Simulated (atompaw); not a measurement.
Cutoff test, Mn, PAW (atompaw)

manganese, PAW, made with atompaw 4.2.0.5 (PBE, scalar-relativistic). Core [Ne], reference 3s2 3p6 3d5 4s0 4p0 (charge +2). Waves: 3s (bound): rc 1.35 bohr; 4s (bound, empty): rc 1.30 bohr; 3p (bound): rc 1.55 bohr; 4p (bound, empty): rc 1.45 bohr; 3d (bound): rc 1.70 bohr; 3d channel at 0.9 Ry: rc 1.70 bohr. Local part: vpsmatchnc scheme with l = 3 at 0 Ry, radius 1.50 bohr. Core correction: smooth core density matched at 1.20 bohr. Augmentation charge: sinc compensation charge, radius 1.30 bohr; PAW radius 1.70 bohr; waves and projectors: custom polynom2 7 10 vanderbiltortho.

The pseudo-atom Hamiltonian at the reference potential is diagonalised in spherical Bessel functions j_l(qr) that vanish at 20 bohr, with q² up to the cutoff. All-electron valence levels (Ry): 3s -7.6219, 4s -1.4285, 3p -5.3234, 4p -1.0210, 3d -1.7873.

**Question.** How do the lowest levels (Ry) of each channel move with the cutoff, and are there ghosts?

**Answer.**

| cutoff (Ry) | s #1 | s #2 | s #3 | p #1 | p #2 | d #1 | d #2 | f #1 | f #2 | Σ f·Δε (mRy) |
| --- | --- | --- | --- | --- | --- | --- | --- | --- | --- | --- |
| 8 | -7.0926 | -1.3255 | -0.5072 | -3.9874 | -0.8669 | -0.7027 | -0.3293 | -0.2771 | -0.1578 | 14497.8 |
| 18 | -7.6139 | -1.4266 | -0.5371 | -5.2944 | -1.0157 | -1.7545 | -0.5188 | -0.2774 | -0.1581 | 354.4 |
| 30 | -7.6212 | -1.4282 | -0.5376 | -5.3223 | -1.0207 | -1.7860 | -0.5201 | -0.2775 | -0.1582 | 14.8 |
| 50 | -7.6215 | -1.4284 | -0.5376 | -5.3227 | -1.0208 | -1.7865 | -0.5203 | -0.2775 | -0.1582 | 9.1 |
| 80 | -7.6217 | -1.4284 | -0.5376 | -5.3229 | -1.0209 | -1.7867 | -0.5203 | -0.2775 | -0.1582 | 6.6 |
| 120 | -7.6217 | -1.4284 | -0.5376 | -5.3231 | -1.0209 | -1.7869 | -0.5203 | -0.2775 | -0.1582 | 4.9 |
| 180 | -7.6219 | -1.4285 | -0.5376 | -5.3233 | -1.0210 | -1.7872 | -0.5203 | -0.2775 | -0.1582 | 1.9 |
| 300 | -7.6219 | -1.4285 | -0.5376 | -5.3234 | -1.0210 | -1.7873 | -0.5204 | -0.2775 | -0.1582 | 0.3 |
| 400 | -7.6219 | -1.4285 | -0.5376 | -5.3234 | -1.0210 | -1.7873 | -0.5204 | -0.2775 | -0.1582 | 0.0 |

Result: no extra level below or beside the all-electron valence levels (s, p, d, f tested); 10 mRy is reached at 40 Ry and 1 mRy at 230 Ry.

Timing: the atompaw run behind this took 3.1 s on one thread (processor not recorded).
